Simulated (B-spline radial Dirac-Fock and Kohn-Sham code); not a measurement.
## Pu⁸⁹⁺: scattering cross sections and density moments

System: the Pu⁸⁹⁺ ion, configuration 1s2 2s2 2p1.

Model: Dirac-Fock densities. Program: an atomic code on a B-spline grid.

```
Sum of ⟨r⟩                          : 0.1812 bohr
Sum of ⟨r²⟩                         : 0.01021 bohr²
Sum of ⟨1/r⟩                        : 349.58 per bohr
Langevin diamagnetic susceptibility : -0.00809 × 10⁻⁶ cm³/mol
Lamb shielding (α²/3)Σ⟨1/r⟩         : 6205 ppm
```

Coherent scattering is the Thomson cross section weighted by f₀², without anomalous dispersion; incoherent scattering is Klein-Nishina weighted by S. The Lamb formula is the non-relativistic shielding expression. Electron correlation is left out. A dash stands where the photon energy is too low for the approximation behind that column; near and below the binding energies the other columns are rough too.

```
hν (keV)  coherent (b)  incoherent (b)  incoherent per electron (b)
       5         16.59               –                            –
  8.0478         16.53               –                            –
      10         16.47               –                            –
 17.4793         16.15               –                            –
      30         15.28               –                            –
      50         13.34               –                            –
     200         3.967           1.168                        0.234
    1000        0.3582          0.9533                        0.191
```

Incoherent scattering overtakes coherent scattering between 200 and 1000 keV.

Values without a named source are computed, but for edge energies of neutral atoms, which are taken from tables.
